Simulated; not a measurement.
Species: CF₃O₂S (charge 0, doublet). It need not be the lowest isomer of its formula. 
Geometry from a B3LYP-D3(BJ)/def2-TZVP optimisation:
```xyz
7

S      1.0595     0.2214    -0.0030
O      1.4891    -0.4178     1.2270
O      1.0503     1.6631    -0.1700
C     -0.7980    -0.3121    -0.2142
F     -1.5151     0.1998     0.7735
F     -1.2341     0.1417    -1.3785
F     -0.8596    -1.6339    -0.1864
```
Charge 0, spin multiplicity 2.

Basis-set convergence of Hartree-Fock and CCSD correlation energies (hartree) with the program. Cores are frozen in the correlated levels unless marked. Open shells are spin-unrestricted. Spin-orbit coupling is left out. No relativistic terms.

| basis | functions | E(HF) | E(corr, CCSD) |
|---|---|---|---|
| cc-pV(D+d)Z | 107 | -883.34790 | -1.20330 |
| cc-pV(T+d)Z | 219 | … | … |

What belongs in the gaps?


- cc-pV(T+d)Z, E(HF): -883.55961
- cc-pV(T+d)Z, E(corr, CCSD): -1.54612
